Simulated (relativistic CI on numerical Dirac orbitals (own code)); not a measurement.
**Energy levels of At13+**

Computed by Dirac-Coulomb-Breit CI, orbitals from a KLI potential per configuration, model QED, unscaled Slater integrals (own radial code, finite nucleus).

Configurations in the expansion (outside the closed core [Kr] 4d10 4f14): 5s2.5p6.5d4, 5s2.5p6.5d3.5f, 5s2.5p5.5d5, 5s2.5p6.5d3.6s, 5s2.5p6.5d3.6p, 5s2.5p6.5d3.5g, 5s.5p6.5d5, 5s2.5p6.5d2.6s.6p, 5s2.5p6.5d2.5f.6s, 5s2.5p6.5d3.6d, 5s2.5p6.5d3.7s, 5s2.5p5.5d4.6s, 5s2.5p6.5d2.6s2, 5s2.5p6.5d.5f.6s2, 5s2.5p6.5d.6s2.6p, 5s2.5p6.5d.5g.6s2. Double excitations out of closed p, d and f shells are left out; levels of such configurations are missing from the list, as are those of other unlisted configurations, and high levels can miss mixing partners.

The lowest level is 5s2.5p6.5d4 3P_0, with 52 % of that term; Hund's rules for 5s2.5p6.5d4 give 5D with J = 0, of which the calculation keeps J, while another term leads.

```tsv
No.	Configuration	Term	J	E (cm⁻¹)	%	Next component (%)	Landé g	Lifetime (s)
1	5s2.5p6.5d4	3P	0	0	52	40 5D		
2	5s2.5p6.5d4	5D	1	26922	71	29 3P	1.499	1.68e-03
3	5s2.5p6.5d4	5D	2	41982	71	8 3D	1.379	8.51e-03
4	5s2.5p6.5d4	3F	4	46985	31	20 5D	1.144	
5	5s2.5p6.5d4	5D	3	49041	51	22 3F	1.292	1.04e-01
6	5s2.5p6.5d4	5D	0	69520	57	25 3P		3.41e-04
7	5s2.5p6.5d4	5D	4	73572	43	42 3H	1.149	1.50e-03
8	5s2.5p6.5d4	3F	2	77054	38	22 1D	1.030	6.34e-04
9	5s2.5p6.5d4	3G	3	77563	52	32 5D	1.034	1.17e-03
10	5s2.5p6.5d4	3H	5	84504	70	30 3G	1.082	2.31e-03
11	5s2.5p6.5d4	3P	1	86804	55	27 3D	1.225	7.04e-04
12	5s2.5p6.5d4	3H	6	89847	57	43 1I	1.095	6.42e-01
13	5s2.5p6.5d4	3G	4	95487	62	33 1G	1.031	4.60e-03
14	5s2.5p6.5d4	3D	2	96683	40	31 3P	1.135	3.50e-03
15	5s2.5p6.5d4	3F	3	96703	42	36 3D	1.145	1.33e-03
16	5s2.5p6.5d4	3F	4	111702	42	29 5D	1.212	5.68e-04
17	5s2.5p6.5d4	3F	2	114629	37	31 3P	1.036	4.55e-04
18	5s2.5p6.5d4	3F	3	119966	48	20 3G	1.123	3.66e-04
19	5s2.5p6.5d4	3D	1	127197	68	21 3P	0.815	2.71e-04
20	5s2.5p6.5d4	3G	5	127630	70	30 3H	1.150	8.10e-04
21	5s2.5p6.5d4	3F	4	128786	48	37 1G	1.112	7.60e-04
22	5s2.5p6.5d4	1I	6	130513	57	43 3H	1.070	8.53e-04
23	5s2.5p6.5d4	3P	2	133723	61	21 3D	1.339	1.48e-03
24	5s2.5p6.5d4	1S	0	139043	54	45 3P		4.71e-04
25	5s2.5p6.5d4	3F	2	142851	60	33 3P	0.981	3.98e-04
26	5s2.5p6.5d4	1F	3	143721	44	32 3D	1.085	5.32e-04
27	5s2.5p6.5d4	3F	3	163664	70	27 1F	1.066	6.48e-04
28	5s2.5p6.5d4	3P	1	163966	94	4 3D	1.459	3.80e-04
29	5s2.5p6.5d4	3P	0	166713	52	45 1S		7.55e-04
30	5s2.5p6.5d4	1G	4	166903	77	16 3F	1.035	3.26e-04
31	5s2.5p6.5d4	1D	2	169040	55	24 3P	1.083	4.21e-04
32	5s2.5p6.5d4	3F	4	175506	54	23 1G	1.160	2.54e-04
33	5s2.5p6.5d4	1D	2	198052	66	15 3D	1.010	2.33e-04
34	5s2.5p6.5d4	1S	0	238119	73	26 3P		1.35e-04
35	5s2.5p6.5d3.6s	5F	1	496596	70	25 3D	0.196	7.99e-07
36	5s2.5p6.5d3.6s	5F	2	502750	46	20 3D	1.039	5.72e-07
37	5s2.5p6.5d3.6s	5F	3	527755	81	9 3F	1.235	7.01e-07
38	5s2.5p6.5d3.6s	5F	2	532730	43	22 3F	1.079	5.28e-07
39	5s2.5p6.5d3.6s	5F	4	540508	60	27 3G	1.235	6.77e-07
40	5s2.5p6.5d3.6s	5P	1	541574	53	33 3P	1.843	6.34e-07
41	5s2.5p6.5d3.6s	3F	2	543030	43	36 5P	1.249	4.30e-07
42	5s2.5p6.5d3.6s	3G	5	545878	42	32 5F	1.216	5.83e-07
43	5s2.5p6.5d3.6s	3G	3	549725	48	44 3F	0.929	4.41e-07
44	5s2.5p6.5d3.6s	1P	1	552798	33	33 3P	1.249	4.13e-07
45	5s2.5p6.5d3.6s	3H	4	552884	44	28 1G	0.969	4.52e-07
46	5s2.5p6.5d3.6s	3P	0	556690	100			4.38e-07
47	5s2.5p6.5d3.6s	5P	3	568814	77	15 3D	1.569	5.81e-07
48	5s2.5p6.5d3.6s	5F	4	575821	33	33 3G	1.149	5.08e-07
49	5s2.5p6.5d3.6s	5F	5	578246	48	39 3H	1.207	5.73e-07
50	5s2.5p6.5d3.6s	3F	3	580174	45	41 3G	0.973	4.27e-07
51	5s2.5p6.5d3.6s	3P	2	582666	41	19 3F	1.281	3.85e-07
52	5s2.5p6.5d3.6s	3F	4	587835	52	39 3H	1.059	3.93e-07
53	5s2.5p6.5d3.6s	3D	2	588579	38	23 5P	1.312	4.73e-07
54	5s2.5p6.5d3.6s	3P	1	589379	44	27 5P	1.501	4.90e-07
55	5s2.5p6.5d3.6s	3H	6	594883	100		1.166	5.25e-07
56	5s2.5p6.5d3.6s	3P	1	595899	55	27 3D	1.140	4.27e-07
57	5s2.5p6.5d3.6s	3P	0	598594	100			3.58e-07
58	5s2.5p6.5d3.6s	3D	3	600509	71	19 3F	1.279	4.64e-07
59	5s2.5p6.5d3.6s	1H	5	601672	60	36 3H	1.022	4.15e-07
60	5s2.5p6.5d3.6s	3F	3	605262	54	30 3D	1.211	4.76e-07
61	5s2.5p6.5d3.6s	3F	2	605438	33	26 1D	1.020	4.09e-07
62	5s2.5p5.5d5	7P°	4	609976	59	29 5D°	1.613	2.54e-09
63	5s2.5p6.5d3.6s	3F	4	610086	87	8 3G	1.221	4.59e-07
64	5s2.5p6.5d3.6s	1D	2	610808	33	32 3F	1.017	3.92e-07
65	5s2.5p6.5d3.6s	1F	3	617026	73	14 3F	1.020	3.89e-07
66	5s2.5p6.5d3.6s	3G	5	623262	56	18 1H	1.185	4.82e-07
67	5s2.5p6.5d3.6s	3P	2	628348	49	24 3D	1.320	4.39e-07
68	5s2.5p6.5d3.6s	1G	4	630880	37	29 3F	1.063	3.73e-07
69	5s2.5p6.5d3.6s	3D	1	631640	42	35 1P	0.883	3.98e-07
70	5s2.5p5.5d5	5P°	2	631804	23	22 3P°	1.414	5.28e-10
```

Energies count from the lowest computed level; ° marks odd parity; lifetimes are radiative, by E1, M1, E2, M2, E3 decay to levels of this space only; some are left blank where a channel outside the calculation adds to the decay or the decay crosses a small, uncertain gap.

The mean weight of the leading LS term, summed over parents, in these 70 levels is 56 %, and that of the leading jj configuration (from the same eigenvectors) 83 %, so jj coupling describes them better and the LS labels are nominal.

At this charge energies of transitions that change n are usually good to better than 1 %, and those within a shell (Δn = 0) to a few per cent. Terms inside the open d or f shell come out 10 to 20 % too wide with unscaled integrals. Levels and lines within the n = 5 or 6 shells can be off by up to 10 % or somewhat more, and those that change n by about 2 %, since core polarisation is missing.

LS names give the leading component of a level, which can be under half, so a name can repeat, a term be missing and a line seem to break the LS rules.

The calculation behind this needed 3.4 s (wall time) on one thread of Arm Neoverse N1. The host was shared with other jobs, which can slow a run.
